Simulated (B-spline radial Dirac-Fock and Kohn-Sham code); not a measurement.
# X-ray lines that fill the L1 vacancy in Cm³⁺

System: the Cm³⁺ ion, [Rn] 5f7.

Level of theory: a relativistic independent-particle model: LDA orbitals of the hole state, radiative multipoles to third order, Auger rates from the Coulomb interaction with a continuum orbital, Dirac-Fock energies; a radial atomic solver.

| line | multipole | energy (eV) | rate (s⁻¹) | share (%) |
| --- | --- | --- | --- | --- |
| L1-L3 | E1 | 5562.1 | 3.23e+14 | 6.95 |
| Lβ4 | E1 | 18585.2 | 1.65e+15 | 35.6 |
| Lβ3 | E1 | 19685.1 | 1.29e+15 | 27.7 |
| L1-M4 | E2 | 20304.9 | 8.38e+13 | 1.80 |
| L1-M5 | E2 | 20519.9 | 1.24e+14 | 2.68 |
| Lγ2 | E1 | 23023.1 | 4.51e+14 | 9.71 |
| Lγ3 | E1 | 23318.5 | 4.13e+14 | 8.89 |
| L1-N4 | E2 | 23607.6 | 1.45e+13 | 0.312 |
| L1-N5 | E2 | 23661.2 | 2.34e+13 | 0.503 |
| L1-O2 | E1 | 24217.7 | 1.16e+14 | 2.49 |
| Lγ4 | E1 | 24290.0 | 1.08e+14 | 2.33 |
| L1-O4 | E2 | 24402.8 | 2.83e+12 | 0.0608 |
| L1-O5 | E2 | 24413.7 | 4.61e+12 | 0.0992 |
| L1-P2 | E1 | 24502.0 | 2.12e+13 | 0.457 |
| L1-P3 | E1 | 24514.8 | 1.86e+13 | 0.401 |

The listed lines hold 100.0 % of the radiative rate. The radiative width is 3.06 eV in the length form and 3.09 eV in the velocity form; the two differ because the transition energies are not eigenvalue differences of the potential that gave the orbitals.

Values without a named source are computed, but for edge energies of neutral atoms, which are taken from tables.
